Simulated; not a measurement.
Species: Ra3.125+. Configuration: [He] 2s2 2p(up 3, down 2.875) 3s2 3p6 3d10 4s2 4p6 4d10 4f14 5s2 5p6 5d10 6s2 6p5 (fractional occupations, a model configuration).

Method: scalar-relativistic Kohn-Sham, LDA (Slater exchange, Perdew-Wang correlation), spin-polarised, spherical densities, finite nucleus; open shells are filled with parallel spins first (spin-orbit coupling, left out, can overturn this in heavy ions); Fermi nuclear charge, rms radius 5.7211 fm; computed with a radial shooting solver on a logarithmic mesh with Libxc functionals.

Energy parts (Ry):
total: -49748.5183
kinetic: 57443.6462
electron-nucleus: -124926.5231
Hartree: 18576.8218
exchange-correlation: -842.4632

Orbitals (lengths in bohr, moments of r in powers of bohr; r(max) is where P^2 peaks; r(90%) holds 90 % of the orbital's charge):
\begin{tabular}{lrrrrrr}
orbital & occ. & eigenvalue (Ry) & r(90%) & r(max) & <1/r> & <r^4> \\ \hline
1s up & 1 & -7652.949 & 0.0269 & 0.008793 & 113.4 & 2.479e-07 \\
1s down & 1 & -7652.783 & 0.0269 & 0.008793 & 113.4 & 2.479e-07 \\
2s up & 1 & -1410.175 & 0.0954 & 0.05168 & 26.72 & 0.00003461 \\
2s down & 1 & -1409.977 & 0.0954 & 0.05168 & 26.71 & 0.00003462 \\
2p up & 3 & -1190.276 & 0.0921 & 0.04363 & 22.84 & 0.00003017 \\
2p down & 2.875 & -1190.045 & 0.0921 & 0.04363 & 22.84 & 0.00003018 \\
3s up & 1 & -351.5951 & 0.232 & 0.1459 & 9.885 & 0.001225 \\
3s down & 1 & -351.5623 & 0.232 & 0.1459 & 9.884 & 0.001226 \\
3p up & 3 & -289.7391 & 0.241 & 0.1475 & 8.781 & 0.001415 \\
3p down & 3 & -289.7030 & 0.241 & 0.1475 & 8.780 & 0.001415 \\
3d up & 5 & -232.1724 & 0.226 & 0.1202 & 8.193 & 0.001085 \\
3d down & 5 & -232.1352 & 0.226 & 0.1202 & 8.192 & 0.001086 \\
4s up & 1 & -87.77310 & 0.492 & 0.3257 & 4.298 & 0.02547 \\
4s down & 1 & -87.76252 & 0.492 & 0.3257 & 4.298 & 0.02548 \\
4p up & 3 & -67.49895 & 0.532 & 0.3460 & 3.820 & 0.03473 \\
4p down & 3 & -67.48779 & 0.533 & 0.3460 & 3.820 & 0.03474 \\
4d up & 5 & -45.78583 & 0.569 & 0.3496 & 3.450 & 0.04448 \\
4d down & 5 & -45.77475 & 0.569 & 0.3497 & 3.450 & 0.04449 \\
4f up & 7 & -22.24938 & 0.603 & 0.3067 & 3.096 & 0.05675 \\
4f down & 7 & -22.24559 & 0.603 & 0.3067 & 3.096 & 0.05673 \\
5s up & 1 & -19.86587 & 1.03 & 0.6869 & 1.900 & 0.4999 \\
5s down & 1 & -19.85707 & 1.03 & 0.6870 & 1.900 & 0.4997 \\
5p up & 3 & -13.76962 & 1.17 & 0.7629 & 1.642 & 0.8331 \\
5p down & 3 & -13.76007 & 1.17 & 0.7629 & 1.642 & 0.8316 \\
5d up & 5 & -7.09301 & 1.45 & 0.8779 & 1.331 & 1.912 \\
5d down & 5 & -7.07867 & 1.45 & 0.8777 & 1.333 & 1.898 \\
6s up & 1 & -4.46857 & 2.32 & 1.501 & 0.7985 & 12.64 \\
6s down & 1 & -4.42463 & 2.32 & 1.498 & 0.8002 & 12.61 \\
6p up & 3 & -3.02853 & 2.82 & 1.786 & 0.6497 & 27.39 \\
6p down & 2 & -2.98119 & 2.83 & 1.784 & 0.6491 & 27.72 \\
\end{tabular}

The highest occupied level is 6p down at -40.561 eV. Summed over all electrons, <r^2> = 50.52 bohr^2, which gives a Langevin (diamagnetic) susceptibility term of -40 x 10^-6 cm^3/mol. The density falls to 0.001 e/bohr^3 at r = 3.70 bohr.

Time and hardware: the calculation behind this took 0.36 s on one thread (processor not recorded).
